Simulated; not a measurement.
Task: Charge is removed step by step from the 3p level of neutral sulfur, starting from [Ne] 3s2 3p4. Level of theory: non-relativistic Kohn-Sham, r2SCAN, spin-unpolarised, spherical densities, point nucleus; meta-GGA in the generalised Kohn-Sham scheme (a radial shooting solver on a logarithmic mesh with Libxc functionals). At the starting occupation the eigenvalue is -7.233 eV. Estimate the energy to remove one whole electron from this level, the eigenvalue at the end, and how far E(n) bends from a straight line.

Result: Delta-SCF 11.974 eV; final eigenvalue -16.966 eV; the deviation from the straight line is -1.218 eV at 0.5 electron removed, the largest on the grid computed. Slater's transition state (half an electron removed) gives 11.912 eV. Integrating minus the eigenvalue over the occupation (Janak's theorem) gives 11.974 eV. The mean slope of the eigenvalue, de/dn, is 9.73 eV per electron. Ionisation energy of S in the NIST Atomic Spectra Database: 10.360 eV (measured).

Beside tabulated values, note that spin-unpolarised runs miss the spin-polarisation part of the exchange energy of open shells.

Timing: 9 timed runs behind this needed 0.07 s of wall time each, on one thread (processor not recorded).
